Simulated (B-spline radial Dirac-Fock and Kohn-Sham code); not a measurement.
X-ray emission lines of Cf¹⁹⁺

System: californium as Cf¹⁹⁺ in the configuration [Xe] 4f14 5d10 6s1.

Level of theory: Dirac-Fock energy differences between relaxed states, corrected for Breit and QED terms; a radial finite-basis atomic code. A line energy is the difference of two single-hole energies; the list is a selection of electric-dipole transitions between resolved j subshells. Correlation and solid-state effects are left out.

```
 line  energy (eV)  wavelength (Å)
 K-N3     133645.3        0.092771
 K-N2     133310.4        0.093004
 K-M3     129807.6        0.095514
 K-M2     128579.0        0.096427
 K-L3     115028.7         0.10779
 K-L2     109827.1         0.11289
L1-O3      25793.8         0.48068
L2-O4      25008.2         0.49577
L1-N3      24730.4         0.50134
L1-N2      24395.5         0.50823
L2-N4      24118.7         0.51406
L2-N1      23292.5         0.53229
L1-M3      20892.7         0.59343
L2-M4      20620.3         0.60127
L3-O5      19821.1         0.62552
L1-M2      19664.1         0.63051
L3-N5      18977.3         0.65333
L3-N4      18917.1         0.65541
L2-M1      18337.7         0.67612
L3-N1      18090.9         0.68534
L3-M5      15655.4         0.79196
L3-M4      15418.6         0.80412
L3-M1      13136.1         0.94385
M3-N5       4198.4          2.9531
M4-N6       3956.5          3.1337
M5-N7       3735.7          3.3189
M5-N6       3719.7          3.3332
M5-N3       2961.2          4.1870
M4-N2       2863.1          4.3305
```

Values without a named source are computed, but for edge energies of neutral atoms, which are taken from tables.
